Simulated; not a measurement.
`[SiH3][CH2][AlH][S][SiH3]` + HCl → `[SiH3][CH2][AlH][Cl]` + `[SiH3]S` at 400 K and 1 bar (ligand exchange at the Al–S bond).

Calculated with an electronic-structure code (gas phase, PBE0-D4/def2-TZVP geometries, no zero-point term in ΔE). CCSD(T)/CBS is the MP2 limit (def2-TZVPP, def2-QZVPP) plus CCSD(T) − MP2 in def2-TZVPP, frozen cores. This one scheme is used for every species. One conformer a species, not always the lowest.

```tsv
species	CCSD(T)/CBS energy (Eh)	H − E (kJ/mol)	S (J/(mol·K))
`[SiH3][CH2][AlH][S][SiH3]`	-1261.48440	272.1	471.9
HCl	-460.38127	29.6	195.4
`[SiH3][CH2][AlH][Cl]`	-1032.60790	190.5	400.0
`[SiH3]S`	-689.27336	109.8	293.0
```

H − E and S are ideal-gas, rigid-rotor, harmonic terms from PBE0-D4/def2-TZVP, for one conformer and one mirror image of each species. 1 Eh = 2625.50 kJ/mol, R = 8.31446 J/(mol·K).

Q: By hand: ΔE, ΔH, ΔS and ΔG.

A: ΔE = (-1032.60790) + (-689.27336) − (-1261.48440) − (-460.38127) = -0.01559 Eh = -40.9 kJ/mol. Δ(H − E) = 190.5 + 109.8 − 272.1 − 29.6 = -1.4, so ΔH = -42.3 kJ/mol. ΔS = 400.0 + 293.0 − 471.9 − 195.4 = 25.7 J/(mol·K). ΔG = -42.3 − 400 × (25.7)/1000 = -52.6 kJ/mol.

Q: By hand: the equilibrium constant, and the temperature at which ΔG would vanish if ΔH and ΔS stayed fixed.

A: log₁₀ K = −ΔG/(RT ln 10) = 6.9. ΔH and −TΔS have one sign here, so there is no such temperature.

ΔH outweighs TΔS. A doubt of 5 kJ/mol in ΔE shifts log₁₀ K by 0.7 here. Other conformers and mirror images would add mixing entropy, several J/(mol·K) or more a flexible species. Modes under 60 cm⁻¹, often nearly free rotors, make the harmonic entropy too high. These are equilibria of isolated gas molecules and say nothing of rates. Largest T1 diagnostic: 0.011 (customary marks: 0.02 for closed shells, 0.045 for open ones).

Wall times of runs on species here (2 to 14 atoms): CCSD(T)/def2-QZVPP single point, 0.95 s on 2 threads; PBE0-D4/def2-TZVP relaxation (4 runs), 0.65 s to 1.9 min each on 2 to 4 threads; MP2/def2-QZVPP single point (3 runs), 5.5 to 48 s each on 2 to 4 threads; CCSD(T)/def2-TZVPP single point (4 runs), 0.25 s to 20 min each on 2 to 4 threads. They ran on Arm Neoverse V1 or Intel Xeon Platinum 8259CL (where recorded). Some hosts were shared, so the times are rough. The program was a development build.
